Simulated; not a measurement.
Reactions of CH5FOSSi2, SMILES `F[SiH]([SiH3])OC=S`.

Isolated molecules relaxed with PBE0-D4/def2-TZVP; ΔE leaves out vibrations. CCSD(T)/CBS is the MP2 limit (def2-TZVPP, def2-QZVPP) plus CCSD(T) − MP2 in def2-TZVPP, frozen cores. This one scheme is used for every species, atoms too. Functionals use def2-TZVPP. No spin–orbit coupling; open shells (•) take unrestricted orbitals. Spin–orbit coupling would lower the free atoms: a little for C, F, O, S, Si. Each species was taken in one conformer, which may not be the lowest.

```json
{"reaction": "`F[SiH]([SiH3])OC=S` + silanol → `F[SiH]([SiH3])O[SiH3]` + `OC=S`", "r2SCAN-D4 (kJ/mol)": "-34", "PBE0-D4 (kJ/mol)": "-34", "CCSD(T)/CBS(def2) (kJ/mol)": "-32"}
{"reaction": "`F[SiH]([SiH3])OC=S` + PH₃ → `F[SiH]([SiH3])P` + `OC=S`", "r2SCAN-D4 (kJ/mol)": "64", "PBE0-D4 (kJ/mol)": "56", "CCSD(T)/CBS(def2) (kJ/mol)": "71"}
{"reaction": "`F[SiH]([SiH3])OC=S` → C• + F• + 5 H• + O• + S• + 2 Si•", "r2SCAN-D4 (kJ/mol)": "3938", "PBE0-D4 (kJ/mol)": "3894", "CCSD(T)/CBS(def2) (kJ/mol)": "3928"}
{"reaction": "`F[SiH]([SiH3])OC=S` + `C[SiH3]` → `C[SiH2][SiH](F)[SiH3]` + `OC=S`", "r2SCAN-D4 (kJ/mol)": "90", "PBE0-D4 (kJ/mol)": "79", "CCSD(T)/CBS(def2) (kJ/mol)": "98"}
{"reaction": "`F[SiH]([SiH3])OC=S` + H₂ → `F[SiH2][SiH3]` + `OC=S`", "r2SCAN-D4 (kJ/mol)": "76", "PBE0-D4 (kJ/mol)": "67", "CCSD(T)/CBS(def2) (kJ/mol)": "77"}
{"reaction": "`F[SiH]([SiH3])OC=S` + `O=CO` → `O=COC=S` + `O[SiH](F)[SiH3]`", "r2SCAN-D4 (kJ/mol)": "14", "PBE0-D4 (kJ/mol)": "15", "CCSD(T)/CBS(def2) (kJ/mol)": "9"}
{"reaction": "`F[SiH]([SiH3])OC=S` + H₂S → `F[SiH]([SiH3])S` + `OC=S`", "r2SCAN-D4 (kJ/mol)": "18", "PBE0-D4 (kJ/mol)": "13", "CCSD(T)/CBS(def2) (kJ/mol)": "26"}
{"reaction": "`F[SiH]([SiH3])OC=S` + `[SiH3]Cl` → `F[SiH]([SiH3])[SiH2]Cl` + `OC=S`", "r2SCAN-D4 (kJ/mol)": "91", "PBE0-D4 (kJ/mol)": "79", "CCSD(T)/CBS(def2) (kJ/mol)": "99"}
{"reaction": "`F[SiH]([SiH3])OC=S` + `CC(N)O` → `CC(N)(O)C=S` + `O[SiH](F)[SiH3]`", "r2SCAN-D4 (kJ/mol)": "-28", "PBE0-D4 (kJ/mol)": "-31", "CCSD(T)/CBS(def2) (kJ/mol)": "-40"}
```

Largest T1 diagnostic: 0.018, for `O=COC=S`.

Wall times of runs on species here (2 to 14 atoms): PBE0-D4/def2-TZVPP single point (19 runs), 0.05 to 5 s each on 2 to 4 threads, plus one NVIDIA H100 GPU for 2 of the runs; CCSD(T)/def2-TZVPP single point (19 runs), 0.1 s to 7.1 min each on 2 to 4 threads, plus one NVIDIA H100 GPU for 2 of the runs; CCSD(T)/def2-QZVPP single point (6 runs), 0.15 s to 8 min each on 2 threads; PBE0-D4/def2-TZVP vibrational analysis (16 runs), 0.15 s to 5 min each on 2 to 4 threads. They ran on various AMD EPYC, Arm Neoverse and Intel Xeon processors (where recorded). Some hosts and some GPUs were shared with other jobs. The program was a development build.
